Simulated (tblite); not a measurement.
C₂H₁₂O₂SSi₃.
SMILES: `CS(=O)(=O)C([SiH3])([SiH3])[SiH3]`

Computed with GFN2-xTB (tblite): harmonic, unscaled wavenumbers at the GFN2-xTB geometry, gas phase. Against measured fundamentals such values can be off by several per cent, at times by over 20. Modes of hydrogen on silicon can be 10 to 20 % off.

Harmonic wavenumbers (cm⁻¹): 54.9, 106.0, 128.3, 146.2, 156.0, 157.0, 166.4, 188.9, 191.8, 206.7, 238.3, 286.4, 324.4, 375.5, 432.9, 474.0, 506.8, 519.6, 531.8, 543.5, 549.4, 565.7, 674.5, 744.7, 756.6, 764.7, 779.8, 784.5, 792.0, 796.6, 800.1, 816.8, 820.5, 845.7, 858.3, 895.6, 944.5, 1093.7, 1213.9, 1265.4, 1423.8, 1440.8, 2201.5, 2203.9, 2217.4, 2252.7, 2260.0, 2278.1, 2299.2, 2323.4, 2350.7, 3055.2, 3068.2, 3080.1.

A = 1123, B = 971.4, C = 959.4 MHz; mass 183.987 u (most abundant isotopes); point group C1, symmetry number 1.

Problem. Zero-point energy?

Solution. Half the sum of the wavenumbers: 27477 cm⁻¹ = 328.70 kJ/mol.

Problem. What is S at 200 K and 1 bar for an ideal gas of classical rigid rotors and harmonic oscillators?

Solution. Translation 165.59, rotation 120.99, vibration 110.05: S = 396.6 J/(mol K).

Problem. And Cp and H(200 K) − H(0)?

Solution. Cp = 168.32 J/(mol K), of which vibrations give 135.06 (their classical limit is 54 R = 449.0); H(200 K) − H(0) = 19.62 kJ/mol without the zero-point energy, 12.97 from vibrations.

Problem. Blend soft modes into free rotors: weight 1/[1 + (100 cm⁻¹/ν̃)⁴] for the oscillator and the rest for a rotor with moment μB/(μ + B), μ = h/(8π²ν), B = 10⁻⁴⁴ kg m². What vibrational entropy results?

Solution. 107.48 J/(mol K) in place of 110.05, which changes −T·S at 200 K by +0.51 kJ/mol.

Problem. What must be added to the electronic energy to get the Gibbs energy at 200 K and 1 bar?

Solution. ZPE + [H(200 K) − H(0)] − T·S = 328.70 + 19.62 − 79.33 = 268.99 kJ/mol.

Hindered rotation and anharmonicity are outside this model. The structure is chiral; the term R ln 2 for an equal mix with its mirror image is left out.

The values belong to the conformer `[CH3:1][S:2](=[O:3])(=[O:4])[C:5]([SiH3:6])([SiH3:7])[SiH3:8]`: C1–S2–C5–Si6 158°.

Timing: the GFN2-xTB harmonic vibrations run behind this (20 atoms in its input) took 1 s of wall time on one thread of Arm Neoverse V2. The host was shared with other jobs.
